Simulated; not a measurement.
ClFH4Si3, SMILES `F[Si@H]1[SiH2][Si@@H]1Cl`. Total charge 0; spin multiplicity 1.

```json
{"atom": "F1", "x (Å)": "-1.496", "y (Å)": "2.172", "z (Å)": "0.877"}
{"atom": "Si2", "x (Å)": "-0.278", "y (Å)": "1.277", "z (Å)": "0.358"}
{"atom": "Si3", "x (Å)": "0.431", "y (Å)": "-0.852", "z (Å)": "0.990"}
{"atom": "Si4", "x (Å)": "-0.249", "y (Å)": "-0.372", "z (Å)": "-1.222"}
{"atom": "Cl5", "x (Å)": "0.808", "y (Å)": "-0.372", "z (Å)": "-2.981"}
{"atom": "H6", "x (Å)": "0.955", "y (Å)": "2.101", "z (Å)": "0.282"}
{"atom": "H7", "x (Å)": "1.814", "y (Å)": "-0.957", "z (Å)": "1.520"}
{"atom": "H8", "x (Å)": "-0.461", "y (Å)": "-1.887", "z (Å)": "1.573"}
{"atom": "H9", "x (Å)": "-1.525", "y (Å)": "-1.111", "z (Å)": "-1.397"}
```

Task: List the harmonic frequencies (cm⁻¹, unscaled) at PBE0-D4/def2-TZVP. (An estimate is asked.)

Result: the program gave: 67, 101, 155, 158, 284, 322, 373, 436, 509, 534, 586, 609, 679, 733, 788, 883, 924, 2215, 2217, 2222, 2242.

Task: Is this a minimum?

Result: Yes, all 21 modes are real.

Task: Give the ideal-gas thermochemistry at 298.15 K and 1 bar (rigid rotor, harmonic oscillator; point group C1, symmetry number 1).

Result: Zero-point energy 101.9 kJ/mol; H(298) − E = 126.0 kJ/mol; entropy 379.8 J/(mol·K), of which translation 170.7, rotation 122.0, vibration 87.1; G(298) − E = 12.8 kJ/mol. Modes under 100 cm⁻¹ are hindered rotations or soft bends, so the harmonic entropy is rough.

Task: And at 400, 500, 600, 800 and 1000 K?

Result: 
```json
{"T (K)": "400", "H − E (kJ/mol)": "139.6", "S (J/mol/K)": "418.9", "G − E (kJ/mol)": "-28.0"}
{"T (K)": "500", "H − E (kJ/mol)": "154.3", "S (J/mol/K)": "451.8", "G − E (kJ/mol)": "-71.5"}
{"T (K)": "600", "H − E (kJ/mol)": "170.1", "S (J/mol/K)": "480.5", "G − E (kJ/mol)": "-118.2"}
{"T (K)": "800", "H − E (kJ/mol)": "203.8", "S (J/mol/K)": "528.8", "G − E (kJ/mol)": "-219.3"}
{"T (K)": "1000", "H − E (kJ/mol)": "239.5", "S (J/mol/K)": "568.7", "G − E (kJ/mol)": "-329.2"}
```

Wall-clock times of runs on this molecule (9 atoms): PBE0-D4/def2-TZVP relaxation, 22 s; PBE0-D4/def2-TZVP vibrational analysis, 2.2 min. They ran on 4 threads of Arm Neoverse V2. The hosts were shared, so the times are rough. The program was a development build.
